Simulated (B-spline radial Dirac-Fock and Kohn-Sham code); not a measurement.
X-ray scattering factor of Ho⁶¹⁺

System: the Ho⁶¹⁺ ion, configuration [He] 2s2 2p2.

Calculated with a radial finite-basis atomic code, using Dirac-Fock orbitals of the configuration average with a finite nucleus. f₀ is the Fourier transform of the spherical electron density, S the Waller-Hartree incoherent function, and s = sin θ/λ. The electron scattering factor follows from the Mott-Bethe formula f_e = 0.023934 Å⁻¹·(Z − f₀)/s².

```tsv
s (Å⁻¹)	f₀	S	f_e (Å)
0	6.000	0.000	–
0.04	6.000	0.001	912.489
0.05	5.999	0.001	583.995
0.06	5.999	0.001	405.554
0.08	5.999	0.002	228.126
0.1	5.998	0.003	146.003
0.13	5.996	0.006	86.395
0.17	5.993	0.010	50.524
0.21	5.990	0.015	33.112
0.28	5.982	0.027	18.628
0.35	5.972	0.042	11.924
0.45	5.954	0.069	7.215
0.58	5.923	0.113	4.345
0.74	5.876	0.183	2.672
0.95	5.797	0.297	1.623
1.21	5.676	0.469	1.002
1.55	5.482	0.740	0.613
1.99	5.183	1.142	0.374
2.55	4.748	1.694	0.229
3.26	4.158	2.376	0.142
4.18	3.425	3.124	0.087
5.35	2.657	3.794	0.054
6.85	2.000	4.304	0.033
```

f₀ starts at the number of electrons, 6, and has fallen to half at s ≈ 4.83 Å⁻¹. The sum of ⟨r²⟩ over the electrons is 0.03131 bohr². For an ion f_e diverges as s goes to zero, because of the net charge.
